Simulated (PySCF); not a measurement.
Isomers of C4H6GeO. The calculation used PySCF 2.14.0, PBE0-D3(BJ)/def2-SVP geometry optimisation, gas phase. One conformer each; no zero-point energy, no entropy. No frequencies were run at this level. Point groups hold within 0.08 Å.

Question: Rank from lowest to highest electronic energy at this level (kcal/mol).
A. `[GeH3][c]1ccco1`
B. `[CH2:1]=[C:2]1[CH:3]=[C:4]1[O:5][GeH3:6]` with C3–C4–O5–Ge6 177°

Answer: A (0.0), B (51.1).

As drawn, the lower has an aromatic ring, which the higher lacks; the higher has a three-membered ring and a C=C bond outside aromatic rings, which the lower lacks.

| SMILES | E (Eh) | E rel (kcal/mol) | dipole (D) | point group | A, B, C (MHz) |
| --- | --- | --- | --- | --- | --- |
| [GeH3][c]1ccco1 | -2307.27776 | 0.0 | 0.79 | Cs | 8370, 1256, 1107 |
| C=C1C=C1[O][GeH3] | -2307.19626 | 51.1 | 2.57 | – | 5352, 1277, 1045 |

How do the relative energies change in single points at BLYP/pcSseg-1 (no added dispersion term) on the same geometries?

```csv
SMILES,PBE0-D3(BJ)/def2-SVP (kcal/mol),BLYP/pcSseg-1 (kcal/mol),shift
[GeH3][c]1ccco1,0.0,0.0,0.0
C=C1C=C1[O][GeH3],51.1,46.5,-4.6
```

Each column counts from its own lowest isomer. The order is unchanged; the largest shift is 4.6 kcal/mol.

Wall time of the runs with 12 atoms in the input: BLYP/pcSseg-1 NMR shielding (2 runs), 22 to 23 s each; PBE0-D3(BJ)/def2-SVP geometry optimisation (2 runs), 60 s to 2.4 min each. They ran on one thread of Arm Neoverse V1 (where recorded). This isn't a like-for-like benchmark. Some hosts were shared with other jobs.
